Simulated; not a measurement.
Mc, 115 electrons, occupied as [Rn] 5f14 6d10 7s1 7p3 7d1 (a chosen configuration; the ground configuration is not known). Calculated with a radial shooting solver on a logarithmic mesh with Libxc functionals: scalar-relativistic Kohn-Sham, PBEsol, spin-polarised, spherical densities, finite nucleus; open shells are filled with parallel spins first (spin-orbit coupling, left out, can overturn this in heavy ions); Fermi nuclear charge, rms radius 6.1 fm (estimated from 0.836 A^(1/3) + 0.57 fm).

Normalised radial functions P(r) = r R(r), r in bohr:

```
   r/bohr * 6d down, o 7s up (the largest magnitude, 0.956, reaches the edge; | marks zero, & curves that meet)
 0.000621                             * o
0.0008759                             * o
 0.001246                             * o
 0.001771                             * o
 0.002518                             * o
 0.003552                             * o
 0.005051                             * o
 0.007182                             *o
  0.01013                             &
   0.0144                           o |*
  0.02048                          o  | *
  0.02912                          o  |  *
  0.04108                             o     *
  0.05841                             |   o  *
  0.08306                             |   o *
   0.1172                            &|
   0.1666                    *  o     |
   0.2369                      *      o
   0.3368                             |      *o
   0.4751                             o             *
   0.6756                 o          *|
   0.9606       *                  o  |
    1.355  *                          |                o
    1.927            *                |                       o
     2.74                       *     |             o
    3.895                            *|    o
    5.495                             *o
    7.813                             &
    11.11                             &
    15.67                             &
    22.28                             &
```

6d down: eigenvalue -26.598 eV, 3 radial nodes at r = 0.114, 0.289, 0.669 bohr, <r> = 1.44 bohr, 90 % of the charge inside 2.11 bohr. 7s up: eigenvalue -24.024 eV, 6 radial nodes at r = 0.00943, 0.0422, 0.111, 0.238, 0.480, 1.01 bohr, <r> = 2.02 bohr, 90 % of the charge inside 2.89 bohr.

Timing: the calculation behind this took 0.47 s (wall time) on one thread (processor not recorded).
